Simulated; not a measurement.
Input (CCSD(T)/aug-cc-pVDZ):

Input:
```yaml
crystal:
  periodic: [false, false, false]
  atoms:
    - {symbol: O, position_ang: [-0.00000000, -0.00000000, -1.91661473]}
    - {symbol: B, position_ang: [-0.00000000, -0.00000000, -0.70071918]}
    - {symbol: B, position_ang: [0.00000000, 0.00000000, 0.93800571]}
    - {symbol: O, position_ang: [0.00000000, 0.00000000, 2.12915888]}
    - {symbol: H, position_ang: [-0.00000000, -0.00000000, -2.88678583]}
basis:
  gaussian:
    orbitals: aug-cc-pVDZ
total_charge: 1
magnetization: {spin_polarized: false}
correlation: {method: ccsd_t, electrons: outside_noble_gas}
output: {forces: true}
```

End of the output:

```
mean field evaluation 4: about -5427.5608 eV, gradient 8.1e0 eV
mean field evaluation 8: about -5427.7218 eV, gradient 1.7e-1 eV
mean field evaluation 16: about -5427.6938 eV, gradient 3.4e0 eV
mean field -5427.72190300 eV, -199.4651008930 hartree, gradient 2.4e-6 eV, S^2 0.000000; 0 other end points of the search recorded, 0 dependent functions left out
4 core orbitals not correlated
reference -5427.72190300 eV, -199.4651008930 hartree; 9, 9 occupied and 88, 88 virtual orbitals, 981 factors
densities: 0.60 GiB planned
second order -14.34930327 eV of doubles, -0.00000000 eV of singles
coupled cluster: 0.41 GiB planned
cycle   1  -13.93485247 eV  change    4.1e-1 eV  update   1.4e-1
cycle   2  -14.40826004 eV  change   -4.7e-1 eV  update   5.3e-2
cycle   3  -14.56070977 eV  change   -1.5e-1 eV  update   2.7e-2
cycle   4  -14.56357188 eV  change   -2.9e-3 eV  update   7.9e-3
cycle   5  -14.55519135 eV  change    8.4e-3 eV  update   2.9e-3
cycle   6  -14.55739170 eV  change   -2.2e-3 eV  update   9.6e-4
cycle   7  -14.55750138 eV  change   -1.1e-4 eV  update   3.4e-4
cycle   8  -14.55728465 eV  change    2.2e-4 eV  update   1.5e-4
cycle   9  -14.55723633 eV  change    4.8e-5 eV  update   4.7e-5
cycle  10  -14.55725650 eV  change   -2.0e-5 eV  update   1.7e-5
cycle  11  -14.55723398 eV  change    2.3e-5 eV  update   5.6e-6
cycle  12  -14.55723269 eV  change    1.3e-6 eV  update   1.8e-6
perturbative correction -0.56985463 eV, -0.0209417715 hartree
the calculation of the forces begins
Total energy: -5442.84899032 eV, -200.0210110988 hartree
Atom 0 at    -0.000000    -0.000000    -1.916615 Å, force    -0.000000     0.000000    -0.953810 eV/Å
Atom 1 at    -0.000000    -0.000000    -0.700719 Å, force    -0.000000    -0.000000     0.497993 eV/Å
Atom 2 at     0.000000     0.000000     0.938006 Å, force     0.000000    -0.000000    -1.239547 eV/Å
Atom 3 at     0.000000     0.000000     2.129159 Å, force     0.000000     0.000000     1.873246 eV/Å
Atom 4 at    -0.000000    -0.000000    -2.886786 Å, force     0.000000    -0.000000    -0.177883 eV/Å
Dipole moment:    -0.000000     0.000000    -1.586036 e Å
```
